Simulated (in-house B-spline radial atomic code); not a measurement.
Inner levels of rutherfordium as electrons are removed. A shift is the extra binding of the orbital against the neutral atom ([Rn] 5f14 6d2 7s2). Computed with an all-electron radial atomic-structure program (B-spline basis): non-relativistic Hartree-Fock, average of the configuration, point nuclei.

This level leaves out relativity, spin-orbit splitting included, which matters for heavy ions.

| ion | configuration | shift of 2p (eV) | shift of 4p (eV) | shift of 2s (eV) | radius of 2p (bohr) | radius of 4p (bohr) | radius of 2s (bohr) | Σ<r²> (bohr²) | change of density at nucleus (bohr⁻³) |
| --- | --- | --- | --- | --- | --- | --- | --- | --- | --- |
| Rf58+ | [Kr] 4d10 | 3079.66 | 2624.09 | 3079.69 | 0.050981 | 0.284 | 0.060489 | 1.9534 | -73.144 |
| Rf59+ | [Kr] 4d9 | 3194.27 | 2703.63 | 3193.26 | 0.050973 | 0.28298 | 0.060481 | 1.8563 | 42.691 |
| Rf60+ | [Kr] 4d8 | ? | ? | ? | ? | ? | ? | ? | ? |
| Rf61+ | [Kr] 4d7 | 3426.72 | 2864.28 | 3423.53 | 0.050956 | 0.28094 | 0.060463 | 1.6671 | 279.32 |
| Rf62+ | [Kr] 4d6 | ? | ? | ? | ? | ? | ? | ? | ? |
| Rf63+ | [Kr] 4d5 | 3663.44 | 3027 | 3657.95 | 0.050939 | 0.27894 | 0.060445 | 1.4843 | 522.62 |
| Rf64+ | [Kr] 4d4 | 3783.39 | 3109.13 | 3776.72 | 0.05093 | 0.27795 | 0.060436 | 1.3952 | 646.76 |
| Rf65+ | [Kr] 4d3 | 3904.41 | 3191.79 | 3896.52 | 0.050921 | 0.27696 | 0.060426 | 1.3077 | 772.58 |
| Rf66+ | [Kr] 4d2 | 4026.5 | 3274.96 | 4017.36 | 0.050912 | 0.27598 | 0.060416 | 1.2216 | 900.07 |

Q: Fill in the row of Rf60+.

A: shift of 2p (eV): 3309.96; shift of 4p (eV): 2783.69; shift of 2s (eV): 3307.87; radius of 2p (bohr): 0.050964; radius of 4p (bohr): 0.28196; radius of 2s (bohr): 0.060472; Σ<r²> (bohr²): 1.7609; change of density at nucleus (bohr⁻³): 160.16.

Q: Fill in the row of Rf62+.

A: shift of 2p (eV): 3544.54; shift of 4p (eV): 2945.38; shift of 2s (eV): 3540.22; radius of 2p (bohr): 0.050948; radius of 4p (bohr): 0.27994; radius of 2s (bohr): 0.060454; Σ<r²> (bohr²): 1.5749; change of density at nucleus (bohr⁻³): 400.14.

Run times: 10 timed runs behind this took 0.04 to 0.14 s of wall time each (median 0.07 s), on one thread (processor not recorded).
